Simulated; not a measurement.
Problem. Coulomb parameter of the 4f shell of the erbium ion Er+ in the model configuration [Xe] 4f11 6s1 6p1, as a second difference U = [E(n + 0.5) + E(n - 0.5) - 2 E(n)] / (0.5)^2 with all orbitals relaxed. "Bare": the charge of the atom changes with n. "Screened": the 6p shell takes up the change at fixed total charge, which measures U(4f,4f) + U(6p,6p) - 2 U(4f,6p). All-electron calculation, scalar-relativistic Kohn-Sham, PBEsol, spin-unpolarised, spherical densities, point nucleus. Program: a radial shooting solver on a logarithmic mesh with Libxc functionals. Estimate both.

Solution. U(bare) = 16.953 eV, U(screened by 6p) = 9.212 eV, against the Slater integral F0(4f,4f) = 33.035 eV with frozen orbitals.

Cost: 5 timed runs behind this needed 0.22 to 0.24 s of wall time each (median 0.23 s), on one thread (processor not recorded).
